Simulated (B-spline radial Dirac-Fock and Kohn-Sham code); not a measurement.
## How the binding energies of Fm⁸⁴⁺ add up

System: Fm⁸⁴⁺ in the configuration [Ne] 3s2 3p4; nuclear rms radius 5.8852 fm (A = 257).

Model: ΔSCF Dirac-Fock with Breit, self-energy and vacuum polarisation, finite nucleus, configuration average. Program: a B-spline atomic structure program. No correlation. Energies are counted from the vacuum level. Subshells whose hole state is unreliable or did not converge are left out.

All terms are in eV, carry their sign (relaxation lowers the binding energy) and add up to the binding energy; ⟨r⟩ is the mean radius of the orbital in the initial state.

| subshell | −ε (Koopmans) | relaxation | Gaunt | retardation | QED | binding energy | ⟨r⟩ (bohr) |
| --- | --- | --- | --- | --- | --- | --- | --- |
| 1s | 151281.3 | -41.52 | -704.97 | 66.47 | -347.22 | 150254.1 | 0.012 |
| 2s | 35721.4 | -8.27 | -88.28 | 6.72 | -62.30 | 35569.2 | 0.049 |
| 2p1/2 | 34867.3 | -11.72 | -143.89 | 10.16 | -8.26 | 34713.6 | 0.039 |
| 3s | 14166.4 | -0.95 | -22.79 | 2.45 | -16.58 | 14128.5 | 0.122 |
| 3p | 12774.7 | -0.97 | -26.50 | 5.31 | -3.20 | 12749.3 | 0.130 |

For the deepest level, K (1s), the Breit terms make up -0.425 % of the binding energy, QED -0.231 % and orbital relaxation -0.028 %.

Going to the tabulated ground configuration of the next ion removes an electron from M2,3 (3p), computed at 12749.3 eV. NIST lists 12220 ± 200 eV as the ionisation energy of this species (theoretical), -529.34 eV from the computed value. Where a p, d or f shell is open in either ion the computed value averages over both j values and all terms, while the table refers to the lowest levels; that difference holds spin-orbit splitting (largest in heavy or highly charged ions), term energies where several electrons share open shells, and correlation, and it can reach 10 % or more.
